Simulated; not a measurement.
The numbers below are computed, except where a source is named.
Species: Po I. Configuration: [Hg] 6p4.

Code: a radial shooting solver on a logarithmic mesh with Libxc functionals. Model: scalar-relativistic Kohn-Sham, r2SCAN, spin-polarised, spherical densities, finite nucleus; open shells are filled with parallel spins first (spin-orbit coupling, left out, can overturn this in heavy ions); meta-GGA in the generalised Kohn-Sham scheme; Fermi nuclear charge, rms radius 5.5628 fm.

Energy parts (hartree):
| part | energy |
|---|---|
| total | -22188.0986 |
| kinetic | 25239.5378 |
| electron-nucleus | -55513.3773 |
| Hartree | 8489.1297 |
| exchange-correlation | -403.3889 |

Orbitals (lengths in bohr, moments of r in powers of bohr; r(max) is where P^2 peaks; r(90%) holds 90 % of the orbital's charge):
orbital,occ.,eigenvalue (hartree),<r^2>,r(90%),<r^4>,r(max)
1s up,1,-3429.562,0.0003357,0.0285,3.139e-07,0.009479
1s down,1,-3429.560,0.0003357,0.0285,3.139e-07,0.009479
2s up,1,-620.1501,0.005074,0.102,0.00004481,0.05523
2s down,1,-620.1500,0.005074,0.102,0.00004481,0.05523
2p up,3,-529.0467,0.004360,0.0975,0.00003782,0.04622
2p down,3,-529.0458,0.004360,0.0975,0.00003782,0.04622
3s up,1,-150.9703,0.03253,0.247,0.001596,0.1557
3s down,1,-150.9697,0.03253,0.247,0.001596,0.1557
3p up,3,-124.9258,0.03392,0.256,0.001804,0.1564
3p down,3,-124.9251,0.03392,0.256,0.001804,0.1564
3d up,5,-99.07802,0.02816,0.240,0.001389,0.1277
3d down,5,-99.07728,0.02816,0.240,0.001389,0.1277
4s up,1,-35.38342,0.1544,0.529,0.03424,0.3495
4s down,1,-35.38193,0.1544,0.529,0.03424,0.3495
4p up,3,-26.81651,0.1772,0.571,0.04615,0.3694
4p down,3,-26.81500,0.1772,0.571,0.04614,0.3694
4d up,5,-17.08879,0.1977,0.615,0.06122,0.3748
4d down,5,-17.08705,0.1977,0.615,0.06120,0.3748
5s up,1,-6.43091,0.7376,1.15,0.7779,0.7542
4f up,7,-6.43050,0.2192,0.677,0.09175,0.3355
4f down,7,-6.42847,0.2191,0.676,0.09171,0.3355
5s down,1,-6.42623,0.7383,1.15,0.7790,0.7543
5p up,3,-3.99519,0.9574,1.32,1.352,0.8394
5p down,3,-3.99242,0.9572,1.32,1.348,0.8398
5d up,5,-1.25359,1.603,1.77,4.310,0.9960
5d down,5,-1.24680,1.578,1.75,4.116,0.9958
6s up,1,-0.66258,4.908,3.04,37.14,1.805
6s down,1,-0.60690,4.787,3.00,35.54,1.784
6p up,3,-0.23808,8.818,4.15,127.8,2.301
6p down,1,-0.17702,9.421,4.33,154.6,2.296

The highest occupied level is 6p down at -4.817 eV. The density falls to 0.001 e/bohr^3 at r = 4.71 bohr. The spin density at the nucleus is -17.93 e/bohr^3 (1s -1.08, 2s 0.50, 3s 0.68, 4s 0.61, 5s 3.07, 6s -21.71). Spin moment in Bohr magnetons: 2. For comparison, the ionisation energy in NIST's Atomic Spectra Database is 8.418 eV (measured). In exact Kohn-Sham theory the highest level is minus the ionisation energy, but local and semilocal functionals leave it too shallow, through self-interaction and a potential that decays too fast; potentials with the right tail come closer.

The calculation behind this took 0.34 s of wall time on one thread (processor not recorded).
